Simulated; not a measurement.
Isolated molecules relaxed with PBE0-D4/def2-TZVP; ΔE leaves out vibrations. CCSD(T)/CBS adds triple-zeta CCSD(T) − MP2 to the extrapolated MP2 energy (def2 sets, frozen cores). This one scheme is used for every species. Functionals use def2-TZVPP. For Ge outer-core shells are correlated without core-valence functions, which leaves a few kJ/mol of doubt a bond. Scalar relativity is left out up to krypton. Each species was taken in one conformer, which may not be the lowest.

Consider the cleavage of the B–B bond: `CBBN` + `[SH][GeH3]` → `NB[S][GeH3]` + `BC`.

| level | ΔE (kJ/mol) |
| --- | --- |
| B97M-V | -88.4 |
| CCSD/def2-TZVPP | -90.4 |

**Question.** What does CCSD(T)/CBS give? (An estimate is asked.)

**Answer.** Computed: -92.7 kJ/mol. The listed levels differ from it by 4.3, 2.3 kJ/mol.

Largest T1 diagnostic among the species: 0.012.

Leaving LDA and LC-ωPBE aside and taking each functional with its dispersion term where it has one, the values, not all of them listed here, spread over 9.8 kJ/mol, from PBE-QIDH to PBE-D4. The D4 term adds −4.3 kJ/mol with B3LYP and −2.1 kJ/mol with PBE0; it sums over pairs of atoms, weighted by their polarisabilities, and B3LYP, whose exchange is more repulsive, gets the larger term.

B3LYP here is the variant with VWN-RPA as its local correlation; programs differ in this.

CCSD(T)/CBS has its own doubt, a few kJ/mol and more with outer-core shells, so smaller differences from it don't rank the levels.

Wall-clock times of runs on species here (6 to 11 atoms): PBE-D4/def2-TZVPP single point (4 runs), 1.4 to 2.9 s each; PBE0-D4/def2-TZVPP single point (4 runs), 1.3 to 2.9 s each; PBE0-D4/def2-TZVP relaxation (4 runs), 8.5 to 27 s each; PBE0-D4/def2-TZVP vibrational analysis (4 runs), 33 s to 2.1 min each. They ran on 2 to 4 threads of Arm Neoverse V2 or Intel Xeon 6975P-C (where recorded). Some hosts were shared with other jobs. The program was a development build.
